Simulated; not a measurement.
The numbers below are computed, except where a source is named.
S V, configuration [Ne] 3s2. Code: a radial shooting solver on a logarithmic mesh with Libxc functionals. Model: scalar-relativistic Kohn-Sham, exchange-only LDA, spin-polarised, spherical densities, finite nucleus; Fermi nuclear charge, rms radius 3.2611 fm.

Unscreened Slater integrals over Kohn-Sham orbitals (hartree). They are taken over the spin-up orbitals. Empty in this configuration: 3p.

\begin{tabular}{lr}
integral & value \\ \hline
F0(3s,3s) & 0.61147 \\
F0(3s,2p) & 0.80755 \\
G1(3s,2p) & 0.068294 \\
F0(3s,2s) & 0.79914 \\
G0(3s,2s) & 0.054415 \\
F0(3s,1s) & 0.89347 \\
G0(3s,1s) & 0.028842 \\
F0(3s,3p) & 0.58935 \\
G1(3s,3p) & 0.39525 \\
F0(2p,2p) & 2.0831 \\
F2(2p,2p) & 0.96342 \\
F0(2p,2s) & 1.9677 \\
G1(2p,2s) & 1.1639 \\
F0(2p,1s) & 2.9141 \\
G1(2p,1s) & 0.42314 \\
F0(2p,3p) & 0.76849 \\
F2(2p,3p) & 0.14924 \\
G0(2p,3p) & 0.062852 \\
G2(2p,3p) & 0.063252 \\
F0(2s,2s) & 1.8916 \\
F0(2s,1s) & 2.6717 \\
G0(2s,1s) & 0.22237 \\
F0(2s,3p) & 0.75746 \\
G1(2s,3p) & 0.048464 \\
F0(1s,1s) & 9.6872 \\
F0(1s,3p) & 0.85494 \\
G1(1s,3p) & 0.049936 \\
F0(3p,3p) & 0.56984 \\
F2(3p,3p) & 0.29176 \\
\end{tabular}

Timing: the run behind this took 3 s of wall time on one thread (processor not recorded).
